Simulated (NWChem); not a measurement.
|  | SMILES | formula | geometry optimised at |
|---|---|---|---|
| A | C(F)(F)/C(F)=C\F | C3H2F4 | PBE0/def2-SVP |
| B | C[SiH2][SiH2]F | CH7FSi2 | B3LYP/6-31G* (spherical d) |
| C | [F][Sc]([Br])[Br] | ScBr2F | PBE0/def2-SVP |
| D | Cl[Se]OC | CH3ClOSe | PBE0/def2-SVP |

Problem. Rank by vertical ionisation energy (ΔSCF), lowest first, as NWChem gives it at LDA (Slater exchange, VWN5)/6-31G*. Flexible species stand in one conformer each, which need not be the lowest.

Solution. D (8.88 eV), B (9.81 eV), A (10.02 eV), C (10.38 eV)
